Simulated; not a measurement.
Reaction (redistribution): `F[SiH]1[SiH2]S1` + `C[SiH]1OB1O` → `C[Si]1(F)[SiH2]S1` + `OB1O[SiH2]1`

Calculated with an electronic-structure code (gas phase, PBE0-D4/def2-TZVP geometries, no zero-point term in ΔE). CCSD(T)/CBS is the MP2 limit (def2-TZVPP, def2-QZVPP) plus CCSD(T) − MP2 in def2-TZVPP, frozen cores. Functionals use def2-TZVPP. B3LYP here is the variant with VWN-RPA as its local correlation; programs differ in this. Each species was taken in one conformer, which may not be the lowest.

```tsv
level	ΔE (kJ/mol)	difference from CCSD(T)/CBS
PBE-D4	-6.6	-1.3
r2SCAN-D4	-7.2	-1.9
PBE0-D4	-6.3	-1.0
B3LYP-D4	-6.2	-0.9
ωB97X-V	-5.0	0.3
ωB97M-V	-5.4	-0.1
B2PLYP	-4.6	0.7
PBE	-4.9	0.4
r2SCAN	-6.7	-1.4
PBE0	-4.8	0.5
B3LYP	-3.6	1.7
HF/def2-TZVPP	-2.9	2.4
MP2/def2-TZVPP	-6.4	-1.1
SCS-MP2/def2-TZVPP	-5.7	-0.4
CCSD/def2-TZVPP	-5.0	0.3
CCSD(T)/def2-TZVPP	-5.9	-0.6
HF/def2-QZVPP	-2.9	2.4
MP2/def2-QZVPP	-6.1	-0.8
SCS-MP2/def2-QZVPP	-5.4	-0.1
HF/CBS(def2)	-2.9	2.4
MP2/CBS(def2)	-5.8	-0.5
CCSD/CBS(def2)	-4.4	0.9
CCSD(T)/CBS	-5.3	0
```

Largest T1 diagnostic among the species: 0.015.

In def2-TZVPP, CCSD(T) changes the Hartree–Fock value by −3.0 kJ/mol (the triples alone add −0.8 kJ/mol) and MP2 changes it by −3.6 kJ/mol.

CCSD(T)/CBS has its own doubt, a few kJ/mol and more with outer-core shells, so smaller differences from it don't rank the levels.

Wall-clock times of runs on species here (7 to 10 atoms): PBE-D4/def2-TZVPP single point (4 runs), 2.1 to 2.4 s each on 2 to 4 threads; PBE0-D4/def2-TZVP vibrational analysis (2 runs), 73 to 83 s each on 2 threads. They ran on various Arm Neoverse and Intel Xeon processors. The hosts were shared, and the program was a development build.
